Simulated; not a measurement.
Results of a calculation; reference values are marked as such.
Kinetic energies: the exact non-interacting value of the Kohn-Sham orbitals and orbital-free approximations, as 100 (|E| - |E exact|)/|E exact|, negative where the magnitude is too small. Species: Te+ [Kr] 4d10 5s2 5p3; Bh [Rn] 5f14 6d5 7s2; Hs15+ [Rn] 5f7. Code: a radial shooting solver on a logarithmic mesh with Libxc functionals. Model: non-relativistic Kohn-Sham, exchange-only LDA, spin-polarised, spherical densities, point nucleus. Every spin shell is full or empty, so the densities are truly spherical. Functionals are evaluated on that one density, not self-consistently.

| functional | Te+ | Bh | Hs15+ |
|---|---|---|---|
| exact (hartree) | 6603.40 | 36715.9 | 37456.6 |
| Thomas-Fermi | -5.24 | -4.19 | -4.20 |
| von Weizsacker | -59.01 | -67.93 | -67.92 |
| TF + vW | +35.76 | +27.88 | +27.87 |
| TF + vW/9 | -0.68 | -0.63 | -0.64 |
| TF + vW/5 | +2.96 | +2.22 | +2.21 |
| LC94 | +0.06 | +0.04 | +0.03 |
| APBEK | +0.11 | +0.05 | +0.04 |
| revAPBEK | +0.29 | +0.17 | +0.16 |
| Perdew 92 | -0.67 | -0.62 | -0.63 |
| Thakkar | -0.59 | -0.85 | -0.86 |
| Pearson | -0.91 | -0.75 | -0.76 |
| LKT | +18.87 | +14.26 | +14.26 |
| PG1 | +14.81 | +11.09 | +11.08 |
| DePristo-Kress | -0.11 | -0.20 | -0.21 |

Time and hardware: 3 timed runs behind this took 0.31 to 0.5 s of wall time each, on one thread (processor not recorded).
